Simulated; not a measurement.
Name a neutral molecule of B, C, O, Zn and H with HOMO–LUMO gap (B3LYP/def2-TZVPP) between 4.70 and 5.00 eV and HOMO–LUMO gap (ωB97M-V/def2-TZVPP) between 9.35 and 9.65 eV (PBE0-D4/def2-TZVP geometry).

`C[BH][Zn][OH]` (4.96 eV, 9.39 eV). Other molecules can fit too; these were computed, each in one conformer that needn't be the lowest.

B3LYP here is the variant with VWN-RPA as its local correlation; programs differ in this.

Wall-clock time of a run on this molecule: PBE0-D4/def2-TZVP vibrational analysis, 66 s. It ran on 4 threads of Intel Xeon Platinum 8488C. Shared host; development build.
